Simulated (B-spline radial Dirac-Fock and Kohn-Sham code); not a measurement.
# Form factor and incoherent scattering function of Pa⁸⁵⁺

System: the Pa⁸⁵⁺ ion, configuration [He] 2s2 2p2.

Model: Dirac-Fock densities. Program: a radial B-spline solver. f₀ is the Fourier transform of the spherical electron density, S the Waller-Hartree incoherent function, and s = sin θ/λ.

```
s (Å⁻¹)     f₀      S
      0  6.000  0.000
    0.1  5.999  0.002
   0.12  5.998  0.002
   0.15  5.998  0.004
   0.18  5.997  0.005
   0.22  5.995  0.008
   0.26  5.993  0.011
   0.32  5.989  0.016
   0.38  5.985  0.023
   0.46  5.977  0.033
   0.56  5.967  0.049
   0.68  5.951  0.073
   0.83  5.927  0.108
      1  5.895  0.156
   1.22  5.844  0.229
   1.48  5.773  0.332
   1.79  5.672  0.476
   2.17  5.528  0.679
   2.63  5.327  0.954
   3.19  5.051  1.318
   3.86  4.691  1.769
   4.68  4.233  2.304
   5.68  3.687  2.884
```

f₀ starts at the number of electrons, 6. The sum of ⟨r²⟩ over the electrons is 0.01451 bohr².

Values without a named source are computed, but for edge energies of neutral atoms, which are taken from tables.
